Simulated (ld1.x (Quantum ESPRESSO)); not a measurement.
**Building the RRKJ potential for Pm (PBEsol, scalar-relativistic).**

The input file (ld1.x (Quantum ESPRESSO) 7.5):

```
&input
   title='Pm', zed=61., rel=1, dft='PBESOL', iswitch=3,
   config='[Xe] 4f4 5d1 6s2 6p0',
   nld=3, rlderiv=2.70, eminld=-5.0, emaxld=5.0, deld=0.02
 /
 &inputp
   pseudotype=2, tm=.false., rho0=0.001, lloc=0,
   nlcc=.true., new_core_ps=.true., rcore=1.80,
   file_pseudopw='Pm.UPF', file_wfcaegen='ae.wfc', file_wfcncgen='nc.wfc', file_beta='beta', file_chi='chi'
 /
3
5P  2  1   6.00   0.00  2.50  2.50  0.0
5D  3  2   1.00   0.00  2.10  2.10  0.0
5S  1  0   2.00   0.00  1.90  1.90  0.0
 &test
   configts(1)='5s2 5p6 5d1 6s2 6p0'
 /
```

Command:

```bash
ld1.x < Pm.in > Pm.out
```

The program printed (shortened: banner, matrices, multipoles, cross overlaps and the repeated all-electron block are left out):

```
Program LD1 v.7.5
     --------------------------- All-electron run ----------------------------

     Pm
     scalar relativistic calculation

     atomic number is 61.00
     dft =PBESOL   lsd =0 sic =0 latt =0  beta=0.20 tr2=1.0E-14
     Exchange-correlation= PBESOL
                           (   1   4  10   8   0   0   0)
     mesh =1259 r(mesh) = 100.89962 a.u. xmin = -7.00 dx = 0.01250
     1 Ry =  13.60569312 eV, c = 137.03599908

     n l     nl                  e(Ry)          e(Ha)          e(eV)
     1 0     1S 1( 2.00)     -3308.2434     -1654.1217    -45010.9443
     2 0     2S 1( 2.00)      -538.3126      -269.1563     -7324.1158
     2 1     2P 1( 6.00)      -480.8238      -240.4119     -6541.9405
     3 0     3S 1( 2.00)      -117.8146       -58.9073     -1602.9498
     3 1     3P 1( 6.00)       -99.7669       -49.8834     -1357.3974
     4 0     4S 1( 2.00)       -23.8134       -11.9067      -323.9975
     4 1     4P 1( 6.00)       -17.8791        -8.9395      -243.2575
     3 2     3D 1(10.00)       -75.0174       -37.5087     -1020.6636
     5 0     5S 1( 2.00)        -3.3248        -1.6624       -45.2355
     5 1     5P 1( 6.00)        -1.8632        -0.9316       -25.3503
     4 2     4D 1(10.00)        -9.4960        -4.7480      -129.2002
     4 3     4F 1( 4.00)        -0.5525        -0.2762        -7.5171
     5 2     5D 1( 1.00)        -0.2099        -0.1049        -2.8555
     6 0     6S 1( 2.00)        -0.2907        -0.1454        -3.9557
     6 1     6P 1( 0.00)        -0.0972        -0.0486        -1.3227

     final scf error:  8.0E-16 reached in  31 iterations

     Etot =  -20033.762463 Ry,  -10016.881231 Ha, -272573.224170 eV

     Ekin =   21368.085365 Ry,   10684.042682 Ha,  290727.612097 eV
     Encl =  -48695.043376 Ry,  -24347.521688 Ha, -662529.816789 eV
     Eh   =    7742.547606 Ry,    3871.273803 Ha,  105342.726718 eV
     Exc  =    -449.352057 Ry,    -224.676029 Ha,   -6113.746196 eV

     normalization and overlap integrals

     s(1S/1S) =  1.000000  <r> =   0.0232  <r2> =    0.0007  r(max) =   0.0148
     s(2S/2S) =  1.000000  <r> =   0.0990  <r2> =    0.0116  r(max) =   0.0843
     s(2P/2P) =  1.000000  <r> =   0.0871  <r2> =    0.0093  r(max) =   0.0673
     s(3S/3S) =  1.000000  <r> =   0.2607  <r2> =    0.0776  r(max) =   0.2379
     s(3P/3P) =  1.000000  <r> =   0.2589  <r2> =    0.0777  r(max) =   0.2350
     s(4S/4S) =  1.000000  <r> =   0.5921  <r2> =    0.3956  r(max) =   0.5497
     s(4P/4P) =  1.000000  <r> =   0.6265  <r2> =    0.4463  r(max) =   0.5779
     s(3D/3D) =  1.000000  <r> =   0.2363  <r2> =    0.0657  r(max) =   0.1924
     s(5S/5S) =  1.000000  <r> =   1.4162  <r2> =    2.2548  r(max) =   1.2701
     s(5P/5P) =  1.000000  <r> =   1.6502  <r2> =    3.0919  r(max) =   1.4393
     s(4D/4D) =  1.000000  <r> =   0.6850  <r2> =    0.5441  r(max) =   0.6000
     s(4F/4F) =  1.000000  <r> =   0.9597  <r2> =    1.2151  r(max) =   0.6229
     s(5D/5D) =  1.000000  <r> =   2.8675  <r2> =   10.0576  r(max) =   2.0424
     s(6S/6S) =  1.000000  <r> =   4.1355  <r2> =   19.3864  r(max) =   3.5400
     s(6P/6P) =  1.000000  <r> =   5.7006  <r2> =   37.4259  r(max) =   4.7191

     ------------------------ End of All-electron run ------------------------

     --------------------- Generating NC pseudopotential ---------------------

      Generating local pot.: lloc=0, matching radius rcloc =   1.9000

      Computing core charge for nlcc:

       r > 1.80 : true rho core
      Core charge pseudized with two Bessel functions
      Integrated core pseudo-charge :   5.40

      Wfc   5P  rcut= 2.495  Estimated cut-off energy=       29.54 Ry
      This function has    0 nodes for 0 < r <    2.495

      Wfc   5D  rcut= 2.094  Estimated cut-off energy=       52.41 Ry
      This function has    0 nodes for 0 < r <    2.094

     ------------------- End of pseudopotential generation -------------------

     Computing logarithmic derivative in   2.70579
     Computing logarithmic derivative in   2.70579
     Computing the partial wave expansion
       no projector for channel:   0
     R is outside the sphere for l=    1 j= 0.00
     R is outside the sphere for l=    2 j= 0.00

     ---------------------- Testing the pseudopotential ----------------------

     Pm
     scalar relativistic calculation

     atomic number is 61.00   valence charge is 11.00
     dft =PBESOL   lsd =0 sic =0 latt =0  beta=0.20 tr2=1.0E-14
     mesh =1259 r(mesh) = 100.89962 xmin = -7.00 dx = 0.01250

     n l     nl             e AE (Ry)        e PS (Ry)    De AE-PS (Ry)
     1 0     5S   1( 2.00)       -3.32475       -3.32475        0.00000
     2 1     5P   1( 6.00)       -1.86321       -1.86321       -0.00000
     3 2     5D   1( 1.00)       -0.20988       -0.20988       -0.00000
     2 0     6S   1( 2.00)       -0.29074       -0.31251        0.02177  !
     3 1     6P   1( 0.00)       -0.09722       -0.09911        0.00189

     eps = 5.1E-15  iter = 17

     Etot =  -20033.762463 Ry,  -10016.881231 Ha, -272573.224170 eV
     Etotps =   -74.965997 Ry,     -37.482999 Ha,   -1019.964353 eV

     Ekin =      17.774676 Ry,       8.887338 Ha,     241.836793 eV
     Encl =    -132.829846 Ry,     -66.414923 Ha,   -1807.242119 eV
     Ehrt =      54.213190 Ry,      27.106595 Ha,     737.608029 eV
     Ecxc =     -14.833699 Ry,      -7.416850 Ha,    -201.822759 eV
     (Ecc =      -3.916505 Ry,      -1.958253 Ha,     -53.286765 eV)
     Epseu=       0.709681 Ry,       0.354840 Ha,       9.655702 eV

     ---------------------- End of pseudopotential test ----------------------
```

The potential misses its own reference levels by up to 0.3 eV. ld1.x takes every shell without a wave as core, so the model core holds the 6s electrons as well and exchange and correlation see them twice. This cancels in the reference configuration, but the file is broken for other ones, and its errors say nothing about a proper core correction.

Generation and configuration tests took about 2.5 s on one core of a shared server CPU.
